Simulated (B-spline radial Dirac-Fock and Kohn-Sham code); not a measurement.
**Elastic and transport cross sections of astatine for electrons**

The computed values come from a radial finite-basis atomic code: relativistic (Dirac) partial waves in the static field of the Dirac-Fock atom with Furness-McCarthy exchange, without polarisation or absorption potentials. Below a few hundred eV the neglected polarisation potential matters, most of all at small angles. σ_tr1 and σ_tr2 weight the cross section with 1 − P₁ and 1 − P₂ of cos θ; "backward" is the share scattered beyond 90°.

```tsv
energy (eV)	σ (a₀²)	σ_tr1 (a₀²)	σ_tr2 (a₀²)	σ/σ_tr1	backward (%)
200	26.8	5.29	9.39	5.06	4.0
224	25.5	4.85	8.51	5.26	4.2
230	25.2	4.77	8.33	5.29	4.3
300	22.1	4.27	7.00	5.16	6.1
369	?	?	?	?	?
422	18.3	3.97	5.73	4.61	8.9
500	16.7	3.79	5.07	4.40	9.6
887	12.4	2.84	2.92	4.36	9.6
961	11.9	2.68	2.68	4.44	9.5
1000	11.7	2.60	2.57	4.49	9.4
1190	10.8	2.26	2.13	4.76	9.0
1230	10.6	2.20	2.06	4.82	8.9
1500	9.66	1.83	1.69	5.27	8.3
1680	9.16	1.64	1.51	5.58	7.9
1730	9.03	1.59	1.47	5.67	7.7
2000	8.42	1.37	1.29	6.15	7.1
2120	8.18	1.28	1.22	6.37	6.8
```

**Question.** Fill in the row for 369 eV.

**Answer.** σ = 19.7 a₀², σ_tr1 = 4.09 a₀², σ_tr2 = 6.23 a₀², σ/σ_tr1 = 4.83, backward 7.9 %. The ratio σ/σ_tr1 is roughly the number of elastic collisions that randomise the direction.
